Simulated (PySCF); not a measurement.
Compound: C6H4BrNO2.
Bonds: O1–N2 (double), N2–O3, N2–C4, C4–C5 (aromatic), C5–C6 (aromatic), C6–C7 (aromatic), C7–C8 (aromatic), C8–C9 (aromatic), C9–Br10, C4–C9 (aromatic). Hydrogens: H11 on C5; H12 on C6; H13 on C7; H14 on C8.

Level: CAM-B3LYP/def2-SVPD in PySCF, non-relativistic, on one gas-phase PBE0-D3(BJ)/def2-SVP geometry that isn't relaxed in the solvent. The solvent is an IEF-PCM continuum (van der Waals radii × 1.2). Specific hydrogen bonds and non-electrostatic terms are outside this model. Spin–orbit coupling is left out although an atom past zinc is present.

Gas phase at CAM-B3LYP/def2-SVPD: HOMO -8.92 eV, LUMO -1.54 eV, dipole 4.90 D.

Problem. What does the continuum do to the energy, the frontier levels and the dipole at CAM-B3LYP/def2-SVPD in chloroform and acetone?

Solution. 
```
   solvent      ε  E(solvent) − E(gas) (kcal/mol)  polarisation term (kcal/mol)  distortion of the solute (kcal/mol)  HOMO (eV)  LUMO (eV)  dipole (D)
chloroform  4.711                           -4.85                         -5.56                                 0.71      -8.77      -1.59        6.11
   acetone  20.49                           -6.52                         -7.79                                 1.27      -8.73      -1.62        6.53
```

The first energy column is the sum of the next two and covers electrostatics alone. From chloroform to acetone the lowering changes by a factor 1.34, Onsager's factor (ε − 1)/(2ε + 1) by 1.30 and ε itself by 4.3.

Problem. Which radius a makes the point-dipole formula ΔE = −[(ε − 1)/(2ε + 1)]·μ²/a³ give the value in acetone, with the gas-phase dipole?

Solution. μ = 1.928 au and |ΔE| = 0.01038 Eh give a = 2.91 Å; the farthest nucleus lies 3.08 Å from the centroid of the nuclei, so such a sphere wouldn't even hold the nuclei. The formula assumes a rigid point dipole at the centre of a sphere.

Problem. How does the static polarisability (CAM-B3LYP/def2-SVPD, frozen core, with the continuum's full static response) change?

Solution. 
```
    medium  isotropic (au)  principal values (au)  ⟨r²⟩ of the electrons (bohr²)
       gas           106.1     65.0, 117.9, 135.4                         1866.5
chloroform           136.4     81.4, 152.6, 175.2                         1865.6
   acetone           149.1     90.3, 166.6, 190.2                         1865.3
```

The isotropic value in acetone is 1.41 times the gas-phase one; no cavity-field correction is applied. ⟨r²⟩ is taken about the centre of nuclear charge.

Conformer computed: `[O:1]=[N+:2]([O-:3])[c:4]1[cH:5][cH:6][cH:7][cH:8][c:9]1[Br:10]`: O1–N2–C4–C5 -143°.

Cost: 3 timed runs behind this (TDDFT CAM-B3LYP/def2-SVPD; inputs of 14 atoms) took 70 to 95 s of wall time each, on one thread of Arm Neoverse V1. The hosts were shared with other jobs, which can slow a run.
